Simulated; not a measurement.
All-electron atom: La II in [Xe] 5d2. Method: Dirac Kohn-Sham, BLYP, spin-unpolarised, spherical densities, finite nucleus; open shells fill j = l - 1/2 first; Fermi nuclear charge, rms radius 4.855 fm; computed with a radial shooting solver on a logarithmic mesh with Libxc functionals.

Unscreened Slater integrals over Kohn-Sham orbitals (cm^-1). Large and small components are both included. Empty in this configuration: 5d5/2.

F0(5d3/2,5d3/2): 68531
F2(5d3/2,5d3/2): 34814
F0(5d3/2,5p3/2): 81508
F2(5d3/2,5p3/2): 37657
G1(5d3/2,5p3/2): 43176
G3(5d3/2,5p3/2): 26452
F0(5d3/2,5p1/2): 82453
G1(5d3/2,5p1/2): 40710
F0(5d3/2,5s1/2): 84625
G2(5d3/2,5s1/2): 25796
F0(5d3/2,5d5/2): 67892
F2(5d3/2,5d5/2): 34473
G2(5d3/2,5d5/2): 34463
G4(5d3/2,5d5/2): 22454
F0(5p3/2,5p3/2): 107250
F2(5p3/2,5p3/2): 57646
F0(5p3/2,5p1/2): 109660
G2(5p3/2,5p1/2): 58596
F0(5p3/2,5s1/2): 115420
G1(5p3/2,5s1/2): 76139
F0(5p3/2,5d5/2): 80399
F2(5p3/2,5d5/2): 36718
G1(5p3/2,5d5/2): 41554
G3(5p3/2,5d5/2): 25467
F0(5p1/2,5p1/2): 112300
F0(5p1/2,5s1/2): 118620
G1(5p1/2,5s1/2): 80786
F0(5p1/2,5d5/2): 81298
G3(5p1/2,5d5/2): 23991
F0(5s1/2,5s1/2): 126390
F0(5s1/2,5d5/2): 83362
G2(5s1/2,5d5/2): 24474
F0(5d5/2,5d5/2): 67271
F2(5d5/2,5d5/2): 34158
F4(5d5/2,5d5/2): 22249

The calculation behind this took 0.17 s of wall time on one thread (processor not recorded).
